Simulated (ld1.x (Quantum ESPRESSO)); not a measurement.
# Building the PAW potential for Ce (Wu–Cohen, scalar-relativistic).

- Element: cerium
- Generator: ld1.x (Quantum ESPRESSO) 7.5
- Type: PAW
- Functional: Wu–Cohen
- Relativity: scalar-relativistic
- Frozen core: [Kr] 4d10 5s2
- Valence charge: 10
- Reference configuration: 4f1 5p6 5d1 6s0 6p0 (charge +2)
- Partial waves: 6s (bound, empty): rcut 2.95, rcutus 3.25 bohr; 6s channel at 0.25 Ry: rcut 2.95, rcutus 3.25 bohr; 5p (bound): rcut 2.45, rcutus 2.60 bohr; 6p (bound, empty): rcut 2.45, rcutus 2.60 bohr; 5d (bound): rcut 2.20, rcutus 2.35 bohr; 5d channel at 3.7 Ry: rcut 2.20, rcutus 2.35 bohr; 4f (bound): rcut 1.35, rcutus 1.70 bohr; 4f channel at 1.45 Ry: rcut 1.35, rcutus 1.70 bohr
- Local potential: all-electron potential smoothed inside 2.30 bohr (lloc = -1)
- Core correction: Bessel-smoothed model core inside 1.45 bohr
- Augmentation charge: BESSEL, radius 1.35 bohr

All-electron outer shells of the reference configuration (Wu–Cohen, scalar-relativistic, ld1.x):

| shell | level (eV) | outermost node (bohr) | outermost maximum (bohr) |
| --- | --- | --- | --- |
| 4d | -123.30 | 0.31 | 0.66 |
| 5s | -53.41 | 0.75 | 1.37 |
| 5p | -35.95 | 0.81 | 1.55 |
| 4f | -18.22 | – | 0.71 |
| 5d | -14.81 | 0.92 | 2.10 |
| 6s | -13.61 | 1.79 | 3.37 |
| 6p | -9.93 | 2.08 | 4.11 |

Problem. Is the overlap operator S = 1 + Σ q|β⟩⟨β| positive definite (Bessel basis up to 400 Ry)?

Solution. No: its lowest eigenvalue is -10.997, in the d channel, so the generalised eigenproblem breaks down once the basis is large enough.

Test run stopped at test 1 of 7 (negative rho).

The ghost test of this file was not conclusive. Its overlap operator is not positive definite in a basis up to 400 Ry (lowest eigenvalue s -0.06, p -0.05, d -11.00), so the file is unfit for use: the generalised eigenproblem breaks down once the basis is large enough, and its test numbers describe a broken file.

The calculation behind this took 1.5 s on one thread (processor not recorded).
